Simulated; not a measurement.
Ru+, configuration [Ar] 3d10 4s2 4p5 4d7 5p1 (not the ground configuration). Method: non-relativistic Kohn-Sham, TPSS, spin-polarised, spherical densities, point nucleus; open shells are filled with parallel spins first (spin-orbit coupling, left out, can overturn this in heavy ions); meta-GGA in the generalised Kohn-Sham scheme; relativity is left out, which matters for an element this heavy; computed with a radial shooting solver on a logarithmic mesh with Libxc functionals.

Normalised radial functions P(r) = r R(r), r in bohr:

r         4p down
0.002769   0.0027
0.003693   0.0048
0.004966   0.0084
0.006676   0.0146
0.008976   0.0252
0.01207    0.0425
0.01622    0.0700
0.02181    0.1117
0.02909    0.1685
0.03912    0.2421
0.05259    0.3186
0.07071    0.3671
0.09506    0.3366
0.1278     0.1748
0.1718    -0.1210
0.2292    -0.4356
0.3081    -0.5715
0.4143    -0.3241
0.557      0.2631
0.7488     0.8566
1.007      1.0754
1.354      0.8466
1.805      0.4601
2.427      0.1629
3.263      0.0358
4.388      0.0043
5.899      0.0002
7.931      0.0000
10.66      0.0000

4p down: eigenvalue -57.096 eV, 2 radial nodes at r = 0.154, 0.494 bohr, <r> = 1.13 bohr, 90 % of the charge inside 1.67 bohr.

Run time: the run behind this took 0.18 s on one thread of Arm Neoverse V2. The host was shared with other jobs.
